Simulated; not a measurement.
## Molecular dynamics of C₂H₉BO

The input (input.yaml):

```yaml
crystal:
  periodic: [false, false, false]
  atoms:
    - { symbol: B, position_ang: [-0.007276, -0.350721, 0.085118] }
    - { symbol: C, position_ang: [-0.131859, -0.050231, 1.856446] }
    - { symbol: H, position_ang: [-1.09956, -0.260657, 2.344833] }
    - { symbol: H, position_ang: [0.694696, -0.258616, 2.561378] }
    - { symbol: H, position_ang: [-0.08356, 1.036111, 1.673232] }
    - { symbol: H, position_ang: [1.028533, 0.155608, -0.276418] }
    - { symbol: C, position_ang: [-1.377829, 0.03376, -0.629099] }
    - { symbol: H, position_ang: [-2.264632, -0.466459, -0.191606] }
    - { symbol: H, position_ang: [-1.572607, 1.120479, -0.586547] }
    - { symbol: H, position_ang: [-1.340343, -0.236835, -1.700773] }
    - { symbol: O, position_ang: [0.238986, -1.950245, 0.153625] }
    - { symbol: H, position_ang: [-0.632672, -2.369878, -0.014164] }
    - { symbol: H, position_ang: [0.082623, -1.268714, 1.19998] }
basis:
  gaussian: { orbitals: "6-31G*" }
hamiltonian:
  xc: pbe
md:
  timestep: 0.5
  n_steps: 200
  ensemble: nve
  temperature: 300.0
  initial_velocities: maxwell_boltzmann
  seed: 6672
```

Run as:

```bash
$ dft run input.yaml --threads 1 --pin off --max-ram 2048MiB --backend cpu --events-out ev --progress --plain --runs-dir out
```

It starts at the highest image of a converged band. Of that band: The profile has 2 maxima (images 2, 4) with wells between them (image 3): this band takes more than one step, which may be the mechanism or a detour left from its start path. Neighbouring images differ by up to 1.6 eV, so the band resolves the path poorly. A vibrational analysis at the climbing image gives one clearly imaginary mode, 1171i cm⁻¹: a first-order saddle point.

Output, in part (one step line in 7, the closing report, with atoms numbered from 0):

```
md step     0: t =     0.00 fs  T =   300.0 K  F+E_penalty+E_count = -4936.35036655 eV  E_kin = 0.426558 eV  conserved = -4935.92380855 eV  (27 SCF iters)
md step     7: t =     3.50 fs  T =   195.8 K  F+E_penalty+E_count = -4936.20056626 eV  E_kin = 0.278365 eV  conserved = -4935.92220130 eV  (29 SCF iters)
md step    14: t =     7.00 fs  T =   132.3 K  F+E_penalty+E_count = -4936.10741455 eV  E_kin = 0.188161 eV  conserved = -4935.91925307 eV  (29 SCF iters)
md step    21: t =    10.50 fs  T =   266.2 K  F+E_penalty+E_count = -4936.29984126 eV  E_kin = 0.378467 eV  conserved = -4935.92137433 eV  (29 SCF iters)
md step    28: t =    14.00 fs  T =   378.8 K  F+E_penalty+E_count = -4936.45993748 eV  E_kin = 0.538581 eV  conserved = -4935.92135633 eV  (29 SCF iters)
md step    35: t =    17.50 fs  T =   550.1 K  F+E_penalty+E_count = -4936.70299526 eV  E_kin = 0.782127 eV  conserved = -4935.92086848 eV  (29 SCF iters)
md step    42: t =    21.00 fs  T =   788.1 K  F+E_penalty+E_count = -4937.04013729 eV  E_kin = 1.120500 eV  conserved = -4935.91963718 eV  (28 SCF iters)
md step    49: t =    24.50 fs  T =  1020.9 K  F+E_penalty+E_count = -4937.37141641 eV  E_kin = 1.451541 eV  conserved = -4935.91987499 eV  (29 SCF iters)
md step    56: t =    28.00 fs  T =  1263.6 K  F+E_penalty+E_count = -4937.71999854 eV  E_kin = 1.796624 eV  conserved = -4935.92337443 eV  (28 SCF iters)
md step    63: t =    31.50 fs  T =  1425.3 K  F+E_penalty+E_count = -4937.94995726 eV  E_kin = 2.026506 eV  conserved = -4935.92345099 eV  (29 SCF iters)
md step    70: t =    35.00 fs  T =  1478.2 K  F+E_penalty+E_count = -4938.02147632 eV  E_kin = 2.101746 eV  conserved = -4935.91973029 eV  (29 SCF iters)
md step    77: t =    38.50 fs  T =  1560.4 K  F+E_penalty+E_count = -4938.13977005 eV  E_kin = 2.218660 eV  conserved = -4935.92110966 eV  (29 SCF iters)
md step    84: t =    42.00 fs  T =  1582.1 K  F+E_penalty+E_count = -4938.17147757 eV  E_kin = 2.249592 eV  conserved = -4935.92188581 eV  (29 SCF iters)
md step    91: t =    45.50 fs  T =  1574.5 K  F+E_penalty+E_count = -4938.15979699 eV  E_kin = 2.238651 eV  conserved = -4935.92114642 eV  (29 SCF iters)
md step    98: t =    49.00 fs  T =  1525.8 K  F+E_penalty+E_count = -4938.08908382 eV  E_kin = 2.169437 eV  conserved = -4935.91964707 eV  (29 SCF iters)
md step   105: t =    52.50 fs  T =  1469.7 K  F+E_penalty+E_count = -4938.00951362 eV  E_kin = 2.089741 eV  conserved = -4935.91977286 eV  (29 SCF iters)
md step   112: t =    56.00 fs  T =  1564.7 K  F+E_penalty+E_count = -4938.14788741 eV  E_kin = 2.224777 eV  conserved = -4935.92311067 eV  (29 SCF iters)
md step   119: t =    59.50 fs  T =  1589.9 K  F+E_penalty+E_count = -4938.18376366 eV  E_kin = 2.260667 eV  conserved = -4935.92309638 eV  (29 SCF iters)
md step   126: t =    63.00 fs  T =  1504.5 K  F+E_penalty+E_count = -4938.05889827 eV  E_kin = 2.139164 eV  conserved = -4935.91973437 eV  (29 SCF iters)
md step   133: t =    66.50 fs  T =  1563.7 K  F+E_penalty+E_count = -4938.14446020 eV  E_kin = 2.223404 eV  conserved = -4935.92105648 eV  (28 SCF iters)
md step   140: t =    70.00 fs  T =  1592.1 K  F+E_penalty+E_count = -4938.18571648 eV  E_kin = 2.263725 eV  conserved = -4935.92199136 eV  (29 SCF iters)
md step   147: t =    73.50 fs  T =  1551.1 K  F+E_penalty+E_count = -4938.12674256 eV  E_kin = 2.205423 eV  conserved = -4935.92131981 eV  (28 SCF iters)
md step   154: t =    77.00 fs  T =  1470.2 K  F+E_penalty+E_count = -4938.00923863 eV  E_kin = 2.090381 eV  conserved = -4935.91885731 eV  (28 SCF iters)
md step   161: t =    80.50 fs  T =  1475.5 K  F+E_penalty+E_count = -4938.01791493 eV  E_kin = 2.097968 eV  conserved = -4935.91994650 eV  (29 SCF iters)
md step   168: t =    84.00 fs  T =  1594.2 K  F+E_penalty+E_count = -4938.19031176 eV  E_kin = 2.266753 eV  conserved = -4935.92355899 eV  (28 SCF iters)
md step   175: t =    87.50 fs  T =  1585.5 K  F+E_penalty+E_count = -4938.17695122 eV  E_kin = 2.254303 eV  conserved = -4935.92264814 eV  (28 SCF iters)
md step   182: t =    91.00 fs  T =  1557.7 K  F+E_penalty+E_count = -4938.13496802 eV  E_kin = 2.214828 eV  conserved = -4935.92014043 eV  (28 SCF iters)
md step   189: t =    94.50 fs  T =  1572.9 K  F+E_penalty+E_count = -4938.15755524 eV  E_kin = 2.236393 eV  conserved = -4935.92116238 eV  (27 SCF iters)
md step   196: t =    98.00 fs  T =  1548.9 K  F+E_penalty+E_count = -4938.12376788 eV  E_kin = 2.202282 eV  conserved = -4935.92148599 eV  (28 SCF iters)
md step   200: t =   100.00 fs  T =  1489.2 K  F+E_penalty+E_count = -4938.03702794 eV  E_kin = 2.117381 eV  conserved = -4935.91964652 eV  (27 SCF iters)
Total energy: -4938.03705829 eV, -181.4695147705 hartree
Atom 0 at    -0.109042    -1.134533    -1.602766 Å, force    -0.287204     1.365667     0.338126 eV/Å
Atom 1 at    -0.354508     0.997222     4.589377 Å, force     0.688950    -0.713324    -0.471709 eV/Å
Atom 2 at    -1.211074     0.446635     4.140236 Å, force     0.388934     0.336626     0.060235 eV/Å
Atom 3 at    -0.113526     1.930582     4.073596 Å, force    -0.417584     0.311329    -0.137716 eV/Å
Atom 4 at     0.583489     0.402204     4.508283 Å, force    -0.447297    -0.135984     0.030889 eV/Å
Atom 5 at     0.527623    -0.850366    -2.622997 Å, force    -0.461752     0.033630     0.333934 eV/Å
Atom 6 at    -1.187069    -0.081398    -0.860989 Å, force    -0.260671    -2.593479    -0.886894 eV/Å
Atom 7 at    -1.540027    -0.598756     0.075999 Å, force     0.332430     0.725397    -0.178606 eV/Å
Atom 8 at    -0.698572     0.882523    -0.685274 Å, force    -0.157616     0.211372     0.145530 eV/Å
Atom 9 at    -2.142671     0.025915    -1.474633 Å, force     1.042800     0.243045     0.340621 eV/Å
Atom 10 at     0.336441    -2.324322    -1.112648 Å, force    -1.303748    -1.461423     2.144965 eV/Å
Atom 11 at    -0.136938    -2.728535    -0.250851 Å, force     1.096151     1.476521    -2.235105 eV/Å
Atom 12 at    -0.531301     1.175034     5.643501 Å, force    -0.213393     0.200625     0.515730 eV/Å
Dipole moment:    -0.222333    -0.083153     0.326404 e Å
```

All steps were run. The conserved energy stayed within 0.44 meV per atom of its start (net change 0.32 meV per atom), so the integration is sound. The kinetic energy rose, since the run started high on the potential surface and went downhill. It ends in pieces (CH4 + CH5BO), so much of that is their flight and rotation, not heat. A run of 0.1 ps of so small a system gives no equilibrium averages. The orbitals stay closed-shell, which can raise the energy where a bond breaks towards radicals; this wasn't checked here.

Between its relaxed ends the band would form C2–H13 and break B1–C2, O11–H13. These pairs go: C2–H13 1.40 → 1.08 Å, B1–C2 1.80 → 6.55 Å, O11–H13 1.26 → 7.66 Å. In the last frame they stand as after the step (other bonds may differ from the relaxed reactants and products). It ends as CH4 + CH5BO. Pairs count as bonded within 1.25 times the sum of covalent radii (0.12 Å more for H–H).

Last frame:

```xyz
13
Properties=species:S:1:pos:R:3
B -0.109 -1.135 -1.603
C -0.354 0.997 4.589
H -1.211 0.447 4.140
H -0.114 1.931 4.074
H 0.584 0.402 4.508
H 0.528 -0.850 -2.623
C -1.187 -0.081 -0.861
H -1.540 -0.599 0.076
H -0.699 0.882 -0.685
H -2.143 0.026 -1.475
O 0.336 -2.324 -1.113
H -0.137 -2.728 -0.251
H -0.531 1.175 5.644
```

Time of the run: 5.4 min on 1 thread of Intel(R) Xeon(R) Platinum 8488C (Sapphire Rapids), with other jobs on the host, peak memory 0.13 GiB.
